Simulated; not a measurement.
All-electron atom: neutral selenium in [Ar] 3d10 4s2 4p3.75 5p0.25 (fractional occupations, a model configuration). Method: Dirac Kohn-Sham, PBEsol, spin-unpolarised, spherical densities, point nucleus; open shells are shared between the two j in proportion to 2j + 1; computed with a radial shooting solver on a logarithmic mesh with Libxc functionals.

Normalised radial functions P(r) = r R(r) (large component), r in bohr:

```
   r/bohr * 3d3/2, o 5p3/2 (the largest magnitude, 1.23, reaches the edge; | marks zero, & curves that meet)
  0.00391                             &
 0.005428                             &
 0.007475                             &
  0.01038                             &
   0.0144                             &
     0.02                             &
  0.02754                             &
  0.03823                             o*
  0.05307                             o*
  0.07308                             o *
   0.1014                             o    *
   0.1408                             o        *
   0.1939                             o              *
   0.2692                             o                     *
   0.3737                            o|                          *
   0.5188                            o|                          *
   0.7145                             o                     *
   0.9918                             |o             *
    1.377                             | o    *
    1.896                             | o*
    2.632                             |&
    3.654                            o*
    5.032                          o  *
    6.985                        o    *
    9.697                       o     *
    13.46                       o     *
    18.54                         o   *
    25.73                            o*
    35.72                             &
```

3d3/2: eigenvalue -55.464 eV, 0 radial nodes, <r> = 0.628 bohr, 90 % of the charge inside 1.04 bohr. 5p3/2: eigenvalue -0.493 eV, 3 radial nodes at r = 0.209, 0.735, 2.95 bohr, <r> = 12.8 bohr, 90 % of the charge inside 18.9 bohr.

Run time: the run behind this took 0.18 s (wall time) on one thread (processor not recorded).
